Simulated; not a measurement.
All-electron atom: P2+ in [Ne] 3p1 4p2 (not the ground configuration). Method: non-relativistic Kohn-Sham, revTPSS, spin-polarised, spherical densities, point nucleus; open shells are filled with parallel spins first; meta-GGA in the generalised Kohn-Sham scheme; computed with a radial shooting solver on a logarithmic mesh with Libxc functionals.

Local quantities along the radius. ELF = 1/(1 + alpha^2) is the electron localisation function; alpha = (tau - tau_W)/tau_unif compares the Pauli kinetic energy density with that of the uniform gas (summed over spins).

r (bohr),ELF,alpha
0.004947,1.000,0.009694
0.006441,1.000,0.01030
0.008388,1.000,0.01114
0.01083,1.000,0.01231
0.01411,1.000,0.01407
0.01837,1.000,0.01675
0.02392,1.000,0.02105
0.0309,0.999,0.02808
0.04024,0.998,0.04132
0.05239,0.995,0.06825
0.06822,0.983,0.1300
0.08883,0.923,0.2895
0.1147,0.671,0.6997
0.1494,0.298,1.536
0.1946,0.232,1.821
0.2533,0.473,1.056
0.3273,0.753,0.5723
0.4261,0.856,0.4101
0.5549,0.853,0.4150
0.7225,0.687,0.6750
0.9333,0.203,1.984
1.215,0.120,2.704
1.582,0.299,1.530
2.061,0.047,4.500
2.662,0.018,7.481
3.466,0.434,1.143
4.513,0.714,0.6335
5.877,0.486,1.028
7.591,0.085,3.286
9.885,0.002,23.71

On this mesh the ELF has minima near r = 0.17, 1.1, 2.3 bohr, which separate the shells, and maxima near 0.48 (0.87), 1.6 (0.30), 4.5 (0.71).

The run behind this took 0.12 s of wall time on one thread of Arm Neoverse V2. The host was shared with other jobs, which can slow a run.
